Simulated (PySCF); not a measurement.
Series: organo-tetrel cages (RE)4S6. Gas-phase values, no solvent. Each species was relaxed from one start; no search for lower structures was made at this level. In the def2 sets, heavy atoms carry core potentials.

All values below come from PBE-D3(BJ)/def2-SVP (PySCF). All candidates: neutral, multiplicity 1. 

| Item | Result |
|---|---|
| HOMO | -5.94 eV |
| HOMO–LUMO gap | 4.38 eV |
| LUMO | -1.56 eV |

Task: Say which member has these values.
(A) (CH3Sn)4S6
(B) (CH3Si)4S6
(C) (CH3Ge)4S6
(D) (C6H5Si)4S6

Result: B, (CH3Si)4S6. The others give (C6H5Si)4S6: -5.91 eV, 3.87 eV, -2.04 eV; (CH3Sn)4S6: -5.83 eV, 3.26 eV, -2.58 eV; (CH3Ge)4S6: -5.80 eV, 3.98 eV, -1.82 eV
